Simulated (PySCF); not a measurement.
Ti(CN)3: Ti(III) (d1), charge 0. The structure is a model geometry with rigid ligands and bond lengths from ionic radii, not a minimum; coordination trigonal planar, point group D3h, metal–donor distances 1.89 Å.

The d shell alone is too small an active space for Ti(CN)3 (an active orbital has only 0.70 squared overlap with the free ion's shell): its levels, fitted parameters, g values and moments show what this model gives and aren't sound predictions.

Method (PySCF 2.14, density fitting): CASSCF(1,5) with orbitals averaged over all microstates of the shell, strongly contracted NEVPT2 on the averaged canonical orbitals; basis x2c-TZVPall on the metal, x2c-SVPall elsewhere; spin-free X2C; gas phase; spin-orbit coupling by state interaction with the mean-field operator over all roots.

CASSCF energies above the lowest CASSCF root:

```csv
state,CASSCF / cm⁻¹
2A1',0
2E'',44
2E',14107
```

How does dynamic correlation (SC-NEVPT2) move these states?


```
state  NEVPT2 / cm⁻¹  shift / cm⁻¹
 2A1'              0             0
 2E''            326          +282
  2E'          13016         -1091
```

The geometry is a model, and the complex may not exist in this form. NEVPT2 on the d shell alone tends to put d–d bands too high for such charged or covalently bound ions.

Time and hardware: the PySCF run behind this (7 atoms in its input) took 16 s (wall time) on one thread of Arm Neoverse V1, with a peak memory of 0.28 GiB. The host was shared with other jobs, which can slow a run.
